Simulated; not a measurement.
Isolated molecules relaxed with PBE0-D4/def2-TZVP; ΔE leaves out vibrations. CCSD(T)/CBS is the MP2 limit (def2-TZVPP, def2-QZVPP) plus CCSD(T) − MP2 in def2-TZVPP, frozen cores. This one scheme is used for every species. Functionals use def2-TZVPP. One conformer a species, not always the lowest.

Reaction (hydrogenolysis of the Si–C bond): `C[Si](C)(N)S` + H₂ → `C[SiH](N)S` + CH₄

CCSD(T)/CBS gives -4.1 kcal/mol.

**Question.** Another level gave -4.8 kcal/mol. Which?
A. MP2/def2-TZVPP
B. PBE0/def2-TZVPP
C. HF/def2-TZVPP
D. ωB97X-V/def2-TZVPP

**Answer.** D. ωB97X-V -4.8, PBE0 -5.9, HF/def2-TZVPP -10.4, MP2/def2-TZVPP -3.3 kcal/mol.

Largest T1 diagnostic among the species: 0.010.

The D4 term adds +2.9 kcal/mol with B3LYP and +1.6 kcal/mol with PBE0; it sums over pairs of atoms, weighted by their polarisabilities, and B3LYP, whose exchange is more repulsive, gets the larger term. In def2-TZVPP, CCSD(T) changes the Hartree–Fock value by +5.9 kcal/mol (the triples alone add +1.1 kcal/mol) and MP2 changes it by +7.1 kcal/mol.

B3LYP here is the variant with VWN-RPA as its local correlation; programs differ in this.

CCSD(T)/CBS has its own doubt, a few kJ/mol and more with outer-core shells, so smaller differences from it don't rank the levels.

Wall times of runs on species here (2 to 14 atoms): PBE0-D4/def2-TZVP vibrational analysis (2 runs), 0.15 to 1.7 s each on 2 threads; CCSD(T)/def2-TZVPP single point (4 runs), 0.1 s to 15 min each on 2 to 4 threads. They ran on Arm Neoverse V1 or Arm Neoverse V2 (where recorded). Some hosts were shared, and the program was a development build.
